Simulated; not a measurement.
Reaction (redistribution): `OC[SiH2][SiH3]` + `BC(F)Cl` → `BC([SiH3])Cl` + `OC[SiH2]F`

Isolated molecules relaxed with PBE0-D4/def2-TZVP; ΔE leaves out vibrations. CCSD(T)/CBS adds triple-zeta CCSD(T) − MP2 to the extrapolated MP2 energy (def2 sets, frozen cores). Functionals use def2-TZVPP. Each species was taken in one conformer, which may not be the lowest. Close contacts that the SMILES don't draw, and that count in the energies: Cl···B 2.15 Å in `BC(F)Cl`.

CCSD(T)/CBS gives -2.28 eV.

Question: Another level gave -2.37 eV. Which?
A. ωB97X-V/def2-TZVPP
B. PBE/def2-TZVPP
C. CCSD/def2-TZVPP
D. MP2/def2-TZVPP

Answer: D. MP2/def2-TZVPP -2.37, PBE -1.77, ωB97X-V -2.15, CCSD/def2-TZVPP -2.28 eV.

Largest T1 diagnostic among the species: 0.012.

In def2-TZVPP, CCSD(T) changes the Hartree–Fock value by +0.30 eV (the triples alone add +0.08 eV) and MP2 changes it by +0.14 eV. From PBE to PBE0 (25 % exact exchange), in def2-TZVPP and without D4, ΔE moves by −0.17 eV.

CCSD(T)/CBS has its own doubt, a few kJ/mol and more with outer-core shells, so smaller differences from it don't rank the levels.

Wall-clock times of runs on species here (7 to 12 atoms): PBE0-D4/def2-TZVPP single point (4 runs), 2.3 to 7.5 s each on 2 to 4 threads; PBE0-D4/def2-TZVP vibrational analysis (3 runs), 77 s to 4.4 min each on 2 threads. They ran on Arm Neoverse V1 or Intel Xeon Platinum 8259CL. The hosts were shared with other jobs. The program was a development build.
